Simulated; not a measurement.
Relaxation of Yb(CH2SiH3)3 (C3H15Si3Yb) (charge 0, doublet) with UKS r2SCAN-D4/def2-SVP.

Positions (Å) and forces (eV/Å) at steps 15, 16, 17, 18, 19, 21, 22, 24, 25, 26, 27, 28, 29, 30 of 51:

```xyz
22
step=15 energy=-58504.0668 eV
Yb    0.105    0.268    0.355    0.043    0.038    0.033
C     2.411   -0.277    0.365   -0.011    0.065   -0.049
Si    3.206    0.240   -1.229   -0.023    0.019   -0.005
H     2.847    0.252    1.235    0.001   -0.012    0.020
H     2.481   -1.367    0.533    0.005   -0.037    0.030
H     2.617   -0.534   -2.372   -0.005   -0.004    0.001
H     2.894    1.689   -1.500    0.005    0.003    0.004
H     4.698    0.106   -1.321    0.005   -0.005    0.006
C    -1.600    1.873   -0.009   -0.003    0.014    0.115
Si   -1.709    2.427    1.747   -0.011    0.181   -0.013
H    -1.132    2.624   -0.674    0.005    0.039   -0.051
H    -2.544    1.515   -0.445   -0.049   -0.013   -0.036
H    -2.608    1.541    2.550    0.013    0.029   -0.005
H    -0.298    2.170    2.324   -0.109   -0.066   -0.069
H    -2.015    3.872    2.071    0.126   -0.246   -0.019
C    -1.021   -1.757    0.499   -0.015   -0.030   -0.015
Si   -1.402   -2.502   -1.160    0.016    0.024    0.001
H    -0.454   -2.495    1.102   -0.001    0.007    0.019
H    -1.979   -1.561    1.024    0.007   -0.008    0.014
H    -2.175   -1.522   -2.002   -0.001    0.002    0.001
H    -0.132   -2.780   -1.916    0.004   -0.002    0.010
H    -2.190   -3.781   -1.179   -0.004    0.000    0.007
22
step=16 energy=-58504.0999 eV
Yb    0.097    0.297    0.404    0.023   -0.018   -0.030
C     2.400   -0.261    0.369   -0.024    0.051   -0.017
Si    3.194    0.255   -1.226    0.000    0.011    0.005
H     2.845    0.257    1.242    0.006    0.005    0.011
H     2.460   -1.352    0.534   -0.004   -0.023    0.011
H     2.605   -0.518   -2.369   -0.009    0.005    0.001
H     2.894    1.707   -1.494   -0.001    0.000   -0.001
H     4.686    0.111   -1.313   -0.001   -0.003    0.004
C    -1.631    1.869   -0.047    0.018    0.058    0.132
Si   -1.709    2.393    1.715    0.032    0.223    0.038
H    -1.162    2.621   -0.710    0.002    0.024   -0.035
H    -2.578    1.516   -0.480   -0.039   -0.029   -0.027
H    -2.650    1.555    2.523    0.022    0.053   -0.025
H    -0.302    1.984    2.258   -0.165   -0.010   -0.055
H    -1.859    3.853    2.104    0.121   -0.366   -0.063
C    -1.013   -1.741    0.518   -0.008   -0.008   -0.002
Si   -1.390   -2.482   -1.144    0.010    0.014    0.010
H    -0.450   -2.482    1.121    0.003    0.007    0.014
H    -1.975   -1.550    1.041    0.006   -0.005    0.011
H    -2.161   -1.504   -1.989    0.007    0.004    0.002
H    -0.119   -2.768   -1.895    0.003    0.004    0.008
H    -2.182   -3.759   -1.162   -0.001    0.002    0.008
22
step=17 energy=-58504.1254 eV
Yb    0.087    0.305    0.384    0.009   -0.060   -0.036
C     2.387   -0.238    0.370   -0.002    0.053   -0.036
Si    3.185    0.276   -1.223    0.014    0.003    0.017
H     2.833    0.277    1.244    0.001    0.011    0.023
H     2.443   -1.329    0.533    0.002   -0.038    0.014
H     2.589   -0.489   -2.367   -0.006   -0.003   -0.008
H     2.897    1.730   -1.491    0.000    0.010    0.002
H     4.677    0.120   -1.307   -0.004   -0.001   -0.010
C    -1.649    1.868   -0.078    0.076    0.091    0.097
Si   -1.706    2.357    1.688    0.069    0.183    0.192
H    -1.174    2.622   -0.734   -0.009    0.029   -0.049
H    -2.596    1.521   -0.514   -0.057   -0.027   -0.021
H    -2.720    1.594    2.485    0.062    0.095   -0.046
H    -0.339    1.794    2.232   -0.196    0.053   -0.055
H    -1.671    3.812    2.127    0.032   -0.399   -0.115
C    -1.011   -1.736    0.544   -0.018   -0.008   -0.014
Si   -1.382   -2.472   -1.122   -0.001   -0.013    0.031
H    -0.448   -2.474    1.148    0.009    0.008    0.012
H    -1.974   -1.546    1.063    0.011    0.003    0.009
H    -2.142   -1.487   -1.969   -0.001    0.008   -0.002
H    -0.107   -2.758   -1.867    0.009   -0.002    0.004
H    -2.180   -3.745   -1.146    0.001    0.003   -0.008
22
step=18 energy=-58504.1426 eV
Yb    0.072    0.290    0.317    0.054    0.056   -0.003
C     2.380   -0.206    0.366    0.008   -0.021    0.045
Si    3.185    0.296   -1.224   -0.028   -0.019   -0.038
H     2.800    0.330    1.241   -0.007   -0.001   -0.005
H     2.449   -1.295    0.553    0.011    0.029   -0.013
H     2.559   -0.461   -2.362    0.004    0.025    0.001
H     2.919    1.755   -1.487    0.010   -0.008    0.000
H     4.669    0.103   -1.336    0.020    0.005    0.006
C    -1.636    1.902   -0.086   -0.029   -0.086   -0.187
Si   -1.693    2.316    1.693   -0.126   -0.079   -0.195
H    -1.188    2.668   -0.749   -0.032    0.024    0.058
H    -2.577    1.529   -0.518   -0.018    0.001   -0.017
H    -2.804    1.690    2.452   -0.083   -0.080    0.051
H    -0.432    1.617    2.237    0.173   -0.142    0.149
H    -1.501    3.711    2.126    0.084    0.369    0.137
C    -1.017   -1.741    0.556   -0.011   -0.050    0.080
Si   -1.376   -2.486   -1.100   -0.018    0.003   -0.078
H    -0.437   -2.456    1.172   -0.003    0.009   -0.005
H    -1.975   -1.546    1.083    0.002    0.005   -0.008
H    -2.114   -1.486   -1.955    0.023   -0.013    0.000
H    -0.094   -2.785   -1.830   -0.012    0.010    0.016
H    -2.191   -3.745   -1.149   -0.020   -0.038    0.007
22
step=19 energy=-58504.1468 eV
Yb    0.084    0.304    0.314   -0.096   -0.077   -0.021
C     2.393   -0.187    0.373    0.016    0.023   -0.046
Si    3.187    0.300   -1.232    0.038    0.094    0.061
H     2.812    0.348    1.249    0.009   -0.008   -0.055
H     2.463   -1.275    0.553   -0.007   -0.048    0.034
H     2.532   -0.418   -2.376   -0.016   -0.021    0.018
H     2.966    1.768   -1.479   -0.002   -0.007   -0.001
H     4.667    0.071   -1.352   -0.002   -0.019   -0.011
C    -1.650    1.888   -0.111    0.103    0.182    0.248
Si   -1.694    2.317    1.683   -0.163   -0.208   -0.041
H    -1.275    2.739   -0.704    0.041    0.010   -0.204
H    -2.588    1.502   -0.543    0.043    0.027    0.087
H    -2.861    1.770    2.434    0.012    0.025    0.067
H    -0.498    1.505    2.275    0.003   -0.014   -0.041
H    -1.365    3.699    2.147   -0.013    0.001   -0.094
C    -1.011   -1.738    0.551   -0.001    0.015   -0.129
Si   -1.376   -2.509   -1.103    0.081    0.023    0.093
H    -0.438   -2.445    1.182   -0.012   -0.012   -0.006
H    -1.969   -1.524    1.067   -0.013    0.009    0.031
H    -2.086   -1.516   -1.986   -0.012    0.000    0.005
H    -0.090   -2.836   -1.811   -0.006   -0.011   -0.004
H    -2.205   -3.763   -1.131   -0.004    0.015    0.008
22
step=21 energy=-58504.1632 eV
Yb    0.061    0.309    0.265    0.003    0.022    0.058
C     2.378   -0.169    0.349   -0.009    0.002    0.000
Si    3.209    0.334   -1.231    0.004   -0.003    0.012
H     2.796    0.362    1.228   -0.008   -0.011   -0.007
H     2.447   -1.258    0.529   -0.009    0.016   -0.003
H     2.508   -0.300   -2.401   -0.007    0.003    0.003
H     3.086    1.820   -1.421    0.001    0.006   -0.002
H     4.666   -0.003   -1.366    0.001   -0.002   -0.006
C    -1.643    1.942   -0.091   -0.035   -0.020   -0.023
Si   -1.695    2.320    1.706    0.098   -0.111   -0.053
H    -1.342    2.778   -0.745    0.005    0.023    0.009
H    -2.565    1.475   -0.477   -0.001    0.012   -0.003
H    -2.885    1.834    2.459   -0.040    0.027    0.035
H    -0.556    1.419    2.281    0.008    0.006   -0.003
H    -1.277    3.680    2.158   -0.015    0.010   -0.011
C    -1.032   -1.728    0.527   -0.013    0.016   -0.007
Si   -1.369   -2.557   -1.098    0.009   -0.005    0.013
H    -0.454   -2.416    1.175   -0.006    0.006    0.013
H    -1.992   -1.511    1.042    0.019    0.001   -0.018
H    -2.032   -1.592   -2.048    0.001    0.004    0.003
H    -0.074   -2.952   -1.750   -0.002   -0.003   -0.008
H    -2.236   -3.785   -1.088   -0.003   -0.001   -0.004
22
step=22 energy=-58504.1653 eV
Yb    0.061    0.310    0.263    0.024   -0.044   -0.007
C     2.377   -0.161    0.351    0.008    0.005    0.009
Si    3.207    0.344   -1.228    0.009    0.014   -0.011
H     2.794    0.367    1.232   -0.004   -0.007   -0.003
H     2.447   -1.252    0.529   -0.014    0.012   -0.003
H     2.489   -0.275   -2.397    0.006    0.009    0.009
H     3.097    1.833   -1.409   -0.001   -0.016    0.004
H     4.660   -0.007   -1.376   -0.019   -0.003   -0.003
C    -1.647    1.938   -0.100   -0.004   -0.016   -0.014
Si   -1.682    2.299    1.701   -0.031    0.041    0.020
H    -1.356    2.785   -0.746   -0.003   -0.018    0.045
H    -2.574    1.474   -0.481    0.030    0.006    0.009
H    -2.892    1.862    2.460    0.040    0.003    0.008
H    -0.562    1.373    2.282   -0.044    0.033   -0.046
H    -1.235    3.655    2.144    0.000   -0.038   -0.010
C    -1.032   -1.725    0.527    0.007   -0.001    0.003
Si   -1.364   -2.563   -1.094   -0.003    0.003   -0.010
H    -0.469   -2.413    1.190   -0.007    0.017    0.002
H    -1.995   -1.492    1.030    0.005   -0.002   -0.016
H    -2.015   -1.595   -2.050    0.009   -0.003    0.005
H    -0.069   -2.973   -1.741   -0.008    0.004    0.006
H    -2.241   -3.783   -1.086    0.000    0.002    0.004
22
step=24 energy=-58504.1727 eV
Yb    0.089    0.307    0.236    0.020    0.013   -0.007
C     2.407   -0.133    0.422   -0.007   -0.028   -0.005
Si    3.162    0.376   -1.192    0.060   -0.011   -0.107
H     2.866    0.352    1.303    0.005    0.004   -0.021
H     2.421   -1.231    0.567    0.013    0.008   -0.004
H     2.228   -0.059   -2.315    0.102    0.074    0.146
H     3.235    1.880   -1.273    0.008   -0.128   -0.015
H     4.529   -0.174   -1.539   -0.210    0.079    0.029
C    -1.641    1.911   -0.124   -0.012    0.011   -0.001
Si   -1.676    2.292    1.673    0.009   -0.013   -0.005
H    -1.378    2.774   -0.760    0.002   -0.001   -0.023
H    -2.558    1.431   -0.503    0.001   -0.009   -0.007
H    -2.874    1.883    2.461   -0.011   -0.002    0.006
H    -0.565    1.363    2.251    0.014   -0.004    0.014
H    -1.204    3.647    2.085    0.004    0.000    0.000
C    -0.998   -1.729    0.509   -0.013    0.018   -0.005
Si   -1.342   -2.584   -1.100   -0.001   -0.006   -0.011
H    -0.459   -2.412    1.192    0.003   -0.003    0.010
H    -1.963   -1.465    0.993    0.004   -0.005    0.003
H    -1.969   -1.614   -2.070    0.005   -0.004    0.001
H    -0.058   -3.033   -1.739    0.001   -0.002    0.003
H    -2.249   -3.783   -1.073    0.004    0.009   -0.001
22
step=25 energy=-58504.1781 eV
Yb    0.099    0.308    0.229    0.028    0.006   -0.018
C     2.413   -0.133    0.444    0.020   -0.022    0.010
Si    3.140    0.384   -1.178    0.096   -0.011   -0.150
H     2.887    0.343    1.322   -0.004   -0.004   -0.028
H     2.425   -1.233    0.581    0.007    0.023   -0.005
H     2.150    0.006   -2.279    0.111    0.068    0.165
H     3.262    1.886   -1.242   -0.002   -0.153   -0.002
H     4.474   -0.210   -1.588   -0.256    0.101    0.047
C    -1.637    1.903   -0.133   -0.013    0.019   -0.007
Si   -1.671    2.288    1.663    0.019   -0.003    0.011
H    -1.381    2.766   -0.773   -0.005   -0.012   -0.008
H    -2.550    1.413   -0.511    0.003   -0.007   -0.006
H    -2.867    1.885    2.459   -0.008    0.001   -0.008
H    -0.560    1.363    2.245    0.009   -0.011    0.001
H    -1.195    3.644    2.067   -0.005    0.002   -0.002
C    -0.992   -1.725    0.505   -0.015    0.014    0.004
Si   -1.333   -2.585   -1.103   -0.004   -0.011   -0.008
H    -0.459   -2.408    1.195    0.001    0.000    0.003
H    -1.958   -1.456    0.983    0.008   -0.006    0.000
H    -1.950   -1.615   -2.078    0.007   -0.004    0.000
H    -0.049   -3.046   -1.735   -0.003    0.001    0.005
H    -2.248   -3.777   -1.074    0.006    0.008   -0.003
22
step=26 energy=-58504.1961 eV
Yb    0.125    0.308    0.209    0.005   -0.010   -0.043
C     2.431   -0.138    0.492    0.071    0.004    0.008
Si    3.095    0.396   -1.150    0.138   -0.048   -0.144
H     2.933    0.330    1.358   -0.026   -0.018   -0.042
H     2.444   -1.239    0.614   -0.005    0.029    0.002
H     2.004    0.107   -2.191    0.101    0.058    0.178
H     3.287    1.890   -1.189   -0.012   -0.141   -0.004
H     4.360   -0.260   -1.676   -0.302    0.129    0.066
C    -1.627    1.890   -0.150    0.012    0.033   -0.034
Si   -1.655    2.279    1.645   -0.004   -0.019    0.011
H    -1.383    2.751   -0.797   -0.014   -0.027    0.007
H    -2.533    1.382   -0.524    0.012   -0.002    0.003
H    -2.852    1.884    2.444    0.010   -0.001   -0.010
H    -0.543    1.353    2.225   -0.006    0.018    0.008
H    -1.182    3.640    2.039    0.007   -0.011   -0.003
C    -0.981   -1.716    0.497   -0.012    0.005    0.012
Si   -1.319   -2.583   -1.107    0.006   -0.004   -0.004
H    -0.458   -2.397    1.196   -0.002    0.005   -0.009
H    -1.950   -1.438    0.967    0.016   -0.001   -0.005
H    -1.918   -1.613   -2.094    0.005   -0.006   -0.001
H    -0.035   -3.061   -1.727   -0.004    0.001    0.005
H    -2.246   -3.766   -1.079    0.004    0.006   -0.004
22
step=27 energy=-58504.2220 eV
Yb    0.147    0.304    0.186    0.038    0.000   -0.053
C     2.448   -0.136    0.537    0.099    0.022   -0.026
Si    3.055    0.407   -1.123    0.143   -0.074   -0.123
H     2.973    0.324    1.393   -0.038   -0.022   -0.040
H     2.455   -1.239    0.650   -0.006    0.020    0.011
H     1.867    0.200   -2.086    0.110    0.051    0.177
H     3.310    1.892   -1.147   -0.014   -0.166   -0.021
H     4.238   -0.306   -1.764   -0.364    0.182    0.114
C    -1.611    1.881   -0.171    0.023    0.024   -0.036
Si   -1.639    2.271    1.625    0.011   -0.013    0.040
H    -1.380    2.745   -0.819   -0.012   -0.030    0.011
H    -2.510    1.361   -0.542    0.010    0.001    0.006
H    -2.837    1.876    2.425    0.008    0.002   -0.012
H    -0.525    1.354    2.215   -0.017    0.002   -0.026
H    -1.166    3.632    2.017   -0.006   -0.002   -0.012
C    -0.969   -1.711    0.488   -0.013   -0.003    0.006
Si   -1.306   -2.584   -1.113    0.003   -0.004   -0.002
H    -0.452   -2.392    1.192   -0.002    0.010   -0.011
H    -1.937   -1.425    0.953    0.016   -0.001   -0.006
H    -1.895   -1.616   -2.108    0.009   -0.005    0.000
H    -0.023   -3.075   -1.725   -0.004    0.002    0.004
H    -2.241   -3.762   -1.084    0.005    0.005   -0.002
22
step=28 energy=-58504.2589 eV
Yb    0.181    0.304    0.136   -0.075   -0.011    0.030
C     2.467   -0.137    0.588    0.109    0.060   -0.105
Si    3.016    0.414   -1.086    0.186   -0.125   -0.086
H     3.003    0.324    1.434   -0.034   -0.014   -0.021
H     2.470   -1.239    0.697   -0.002    0.014    0.014
H     1.740    0.280   -1.958    0.067    0.031    0.124
H     3.327    1.884   -1.129   -0.025   -0.107    0.005
H     4.096   -0.337   -1.845   -0.331    0.159    0.131
C    -1.592    1.871   -0.189    0.024    0.028   -0.066
Si   -1.619    2.255    1.608    0.031   -0.054    0.030
H    -1.376    2.739   -0.836   -0.015   -0.015    0.001
H    -2.491    1.345   -0.555    0.014   -0.008   -0.007
H    -2.819    1.866    2.406    0.014   -0.004   -0.013
H    -0.507    1.330    2.186   -0.016    0.033    0.002
H    -1.152    3.620    1.996    0.011   -0.013   -0.006
C    -0.955   -1.699    0.475    0.007    0.001   -0.013
Si   -1.296   -2.583   -1.119   -0.002    0.005    0.013
H    -0.442   -2.377    1.185    0.001    0.015   -0.010
H    -1.920   -1.403    0.939    0.022    0.006   -0.011
H    -1.879   -1.619   -2.121    0.007   -0.005   -0.007
H    -0.015   -3.083   -1.726    0.001   -0.002   -0.001
H    -2.237   -3.756   -1.084    0.005    0.003   -0.004
22
step=29 energy=-58504.2769 eV
Yb    0.181    0.306    0.160    0.224   -0.036   -0.120
C     2.482   -0.123    0.625    0.080    0.000   -0.026
Si    2.992    0.420   -1.055   -0.162   -0.132   -0.140
H     3.022    0.342    1.465    0.001   -0.011    0.024
H     2.475   -1.223    0.739    0.011    0.000    0.035
H     1.634    0.360   -1.821    0.111    0.030   -0.009
H     3.346    1.873   -1.114    0.046   -0.044   -0.010
H     3.929   -0.385   -1.930   -0.204    0.155    0.177
C    -1.570    1.874   -0.221    0.034   -0.035    0.091
Si   -1.592    2.232    1.584   -0.150    0.217    0.024
H    -1.378    2.753   -0.861    0.020   -0.024    0.031
H    -2.459    1.331   -0.586    0.004   -0.012    0.010
H    -2.793    1.839    2.379    0.017   -0.020    0.003
H    -0.475    1.334    2.185   -0.019   -0.056   -0.079
H    -1.128    3.597    1.979   -0.003   -0.001   -0.006
C    -0.942   -1.699    0.462   -0.011   -0.027   -0.007
Si   -1.287   -2.587   -1.128    0.023    0.014   -0.038
H    -0.431   -2.374    1.176   -0.005   -0.001    0.001
H    -1.904   -1.393    0.926   -0.015   -0.008    0.008
H    -1.862   -1.626   -2.137    0.000   -0.007    0.010
H    -0.007   -3.094   -1.732   -0.001   -0.006    0.009
H    -2.231   -3.757   -1.092    0.000    0.003    0.010
22
step=30 energy=-58504.2811 eV
Yb    0.218    0.300    0.158   -0.236    0.126    0.240
C     2.511   -0.122    0.664   -0.056   -0.078   -0.187
Si    2.927    0.412   -1.042    0.273   -0.073   -0.161
H     3.074    0.354    1.482   -0.012    0.030   -0.045
H     2.507   -1.221    0.791    0.007    0.011    0.024
H     1.533    0.440   -1.760    0.173   -0.002    0.070
H     3.376    1.839   -1.107   -0.034   -0.052   -0.043
H     3.753   -0.432   -1.985   -0.176    0.137    0.170
C    -1.541    1.864   -0.213   -0.045    0.050   -0.002
Si   -1.611    2.261    1.582    0.129   -0.132   -0.073
H    -1.347    2.733   -0.865   -0.005   -0.013   -0.010
H    -2.415    1.303   -0.586    0.000    0.009   -0.011
H    -2.806    1.846    2.375   -0.027    0.054   -0.012
H    -0.506    1.341    2.170    0.041   -0.032    0.067
H    -1.129    3.618    1.977   -0.051    0.008   -0.007
C    -0.924   -1.699    0.443    0.012   -0.019   -0.015
Si   -1.267   -2.588   -1.145    0.001   -0.001   -0.006
H    -0.421   -2.374    1.162   -0.004   -0.013    0.001
H    -1.887   -1.386    0.902   -0.006   -0.002    0.002
H    -1.840   -1.630   -2.159    0.014   -0.006    0.003
H     0.012   -3.108   -1.741   -0.001    0.004   -0.003
H    -2.217   -3.752   -1.104    0.002   -0.004   -0.001
```

In the def2 sets Yb takes a core potential; there is no spin–orbit coupling. With an open 4f shell the SCF may have ended on a state above the lowest. The relaxation made no stability test and no search for a lower SCF solution. No other spin state of charge 0 was run.

Time and hardware: the r2SCAN-D4/def2-SVP relaxation behind this (22 atoms in its input) took 23 min of wall time on 4 threads of Arm Neoverse V1. The command was `dft run in.yaml --threads 4 --pin off --events-out ev --progress --plain --max-ram 6963MiB`. The host was shared, and the program was a development build.
